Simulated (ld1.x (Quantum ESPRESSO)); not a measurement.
Cm TM: all-electron and pseudo phase curves

```json
{
 "Element": "Cm (Z = 96)",
 "Generator": "ld1.x (Quantum ESPRESSO) 7.5",
 "Type": "norm-conserving Troullier–Martins (Kleinman–Bylander form)",
 "Functional": "PBE",
 "Relativity": "fully relativistic",
 "Frozen core": "[Rn]",
 "Valence charge": "10",
 "Reference configuration": "5f7 6d1 7s2 7p0",
 "Partial waves": "7s (bound): rc 3.45 bohr; 6d (bound): rc 3.75 bohr; 5f (bound): rc 1.25 bohr; 7p (bound, empty): rc 3.70 bohr",
 "Local potential": "the p channel",
 "Core correction": "Bessel-smoothed model core, default radius (core density twice the valence density)"
}
```

Open shells are filled in proportion to 2j + 1 (rel_dist='average').

The phase is arctan(r·u′/u) with u = r·R(r), unwrapped; energies in Ry, scanned from -2 to 5 Ry. A pole is an energy at which the radial function vanishes at the test radius. The pseudo phase is shifted by a multiple of π to meet the all-electron one at the reference energy, and phase errors are pseudo minus all-electron; the curves can meet again beyond the range given. Levels narrower than the energy grid can be missing from the lists of poles.

For each channel, where are the poles, and over which energies does the pseudopotential scatter like the atom?

```tsv
channel	radius (bohr)	reference energy (Ry)	poles, all-electron	poles, pseudo	unbroken range about the reference energy with phases within 0.05 rad	phase error 1 Ry above the reference energy (rad)
s	4.07	-0.33	0.31, 3.98	0.13, 0.77, 4.81	below 0.1	-3.011
p1/2	4.07	-0.12	0.92, 4.78	0.95, 3.06	not even at the reference energy	+0.017
p3/2	4.07	-0.07	-1.68, 1.38	0.95, 3.06	not even at the reference energy	-0.102
d3/2	4.07	-0.17	0.06, 2.75	0.07, 3.82	below 0.5	+0.172
d5/2	4.07	-0.13	0.14, 2.88	0.16, 3.92	below 0.6	+0.137
f5/2	4.07	-0.55	-0.54, 1.89	-0.53, 3.08	below 0.1	+0.185
f7/2	4.07	-0.44	-0.43, 1.92	-0.43, 3.12	below 0.1	+0.270
```

Phases in the d5/2 channel:

```csv
E (Ry),all-electron,pseudo
-2.00,1.392,1.393
-1.52,1.362,1.365
-1.04,1.309,1.313
-0.56,1.152,1.161
-0.08,-1.158,-1.156
0.40,-1.722,-1.692
0.88,-2.011,-1.868
1.36,-3.578,-2.286
1.84,-4.465,-3.888
2.32,-4.627,-4.441
2.80,-4.703,-4.585
3.28,-4.759,-4.654
3.76,-4.821,-4.699
4.24,-4.930,-4.736
4.72,-5.379,-4.774
```

Timing: the run behind this took 9.1 s on one thread (processor not recorded).
